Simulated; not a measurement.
Ru4+, 40 electrons, occupied as [Kr] 4d4.

Method: scalar-relativistic Kohn-Sham, r2SCAN, spin-unpolarised, spherical densities, finite nucleus; meta-GGA in the generalised Kohn-Sham scheme; Fermi nuclear charge, rms radius 4.4809 fm; computed with a radial shooting solver on a logarithmic mesh with Libxc functionals.

Energy parts (eV):
part                       energy
total                 -123202.668
kinetic                127411.828
electron-nucleus      -295120.857
Hartree                 48103.729
exchange-correlation    -3597.367

Orbitals (lengths in bohr, moments of r in powers of bohr; <r^-3> diverges for s and p1/2):
orbital  occ.  eigenvalue (eV)  <r^-3>   <1/r>
1s          2        -22036.01       -   45.87
2s          2        -3226.835       -   10.38
2p          6        -2892.861    3001   10.06
3s          2        -617.1975       -   3.607
3p          6        -506.4385   516.8   3.429
3d         10        -328.7827   69.33   3.195
4s          2        -129.2756       -   1.357
4p          6         -97.7743   82.04   1.226
4d          4         -51.7600   7.516  0.9626
5s          0         -38.1061       -  0.5526
5p          0         -30.2748   14.12  0.4778

The highest occupied level is 4d at -51.760 eV. The density falls to 0.001 e/bohr^3 at r = 3.00 bohr. Summed over all electrons, <r^2> = 22.59 bohr^2, which gives a Langevin (diamagnetic) susceptibility term of -17.9 x 10^-6 cm^3/mol.

The run behind this took 0.1 s on one thread (processor not recorded).
